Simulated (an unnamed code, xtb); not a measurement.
## C4H4OS2: which of two isomers lies lower

We compare I, `Oc1ccsc1S`, a singlet, with II, `Oc1cscc1S`, a singlet. Both are isolated molecules in the gas phase, relaxed with B3LYP/def2-SVP; the shapes shown needn't be the lowest conformers.

I (Å):

```xyz
11

C    -0.7963   -0.4446    0.8025
C     0.5234   -0.9083    0.5050
C     0.5146   -2.1451   -0.0861
C    -1.7826   -1.3411    0.4220
O    -1.0162    0.7466    1.3870
S    -1.0796   -2.7776   -0.2913
S    -3.5009   -1.1133    0.7289
H    -1.9778    0.8350    1.5136
H     1.4215   -0.3319    0.7283
H     1.3760   -2.7251   -0.4161
H    -3.8664   -0.5767   -0.4676
```

II (Å):

```xyz
11

C    -1.1919   -0.3910    0.9495
C    -0.1398   -0.2974    1.8285
C     0.3709   -1.7863   -0.1073
C    -0.8980   -1.2607   -0.1641
O    -2.3701    0.2442    1.0986
S     1.2097   -1.2525    1.2993
S    -2.0709   -1.4994   -1.4852
H    -2.8988    0.0560    0.3020
H    -0.0943    0.2848    2.7462
H     0.8421   -2.4582   -0.8223
H    -2.7589   -2.5348   -0.9382
```

Energies in hartree; the thermal terms are from GFN2-xTB frequencies at re-optimised GFN2-xTB minima (ideal gas, soft modes damped towards free rotors, one conformer each, 298.15 K, 1 atm) and include the zero-point energy:

|  | I | II |
| --- | --- | --- |
| E, CCSD(T)/def2-SVP | −1024.322347 | −1024.320829 |
| E, MP2/def2-SVP | −1024.238581 | −1024.237087 |
| E, MP2/def2-TZVPP | −1025.031519 | −1025.030793 |
| zero-point energy | 0.067166 | 0.067211 |
| H(298 K) − E | 0.075524 | 0.075489 |
| G(298 K) − E | 0.034941 | 0.035323 |

Question: Correct the CCSD(T) difference for the basis set by the MP2 change, then work out ΔE, ΔE₀, ΔH and ΔG for I → II in kcal/mol (1 Eh = 627.51 kcal/mol) and the equilibrium ratio [II]/[I].

Answer: 1. Differences II − I: CCSD(T) +0.001518, MP2 in the small set +0.001494, MP2 in the large set +0.000726 Eh.
2. ΔE = +0.001518 + (+0.000726 − (+0.001494)) = +0.000750 Eh = +0.47 kcal/mol.
3. ΔE₀ = ΔE + ΔZPE = +0.000750 + (+0.000045) Eh = +0.50 kcal/mol.
4. ΔH = ΔE + (−0.000035) Eh = +0.45 kcal/mol.
5. ΔG = ΔE + (+0.000382) Eh = +0.71 kcal/mol, so ΔS = (ΔH − ΔG)/T = −3.7 J/(mol K).
6. kT = 0.9442 mEh, so K = [II]/[I] = exp(−ΔG/kT) = exp(−1.20) ≈ 0.3.

The two are too close for this level to say which is favoured. An error of 1 kcal/mol in ΔG would change K by a factor of 5.4. Mirror images and further conformers aren't counted.

As drawn, both hold the same kinds of bond in the same numbers.

Other levels gave ΔE = −0.8 (GFN2-xTB); −0.7 (HF/STO-3G, GFN2-xTB geometries); −4.9 (r2SCAN-D4/def2-SVP, GFN2-xTB geometries); +1.1 (B3LYP/def2-SVP); +1.6 (HF/def2-SVP); +0.9 (MP2/def2-SVP); +1.0 (CCSD(T)/def2-SVP) kcal/mol. The correlated steps freeze 15 core orbitals. Programs: unnamed code, xtb 6.7.1.

Wall times with 11 atoms in the input: unnamed code (10 runs), 0.41 to 61 s each. They ran on 2 threads of Intel Xeon at 2.7 GHz. The hosts were shared, and the unnamed code was a development build.
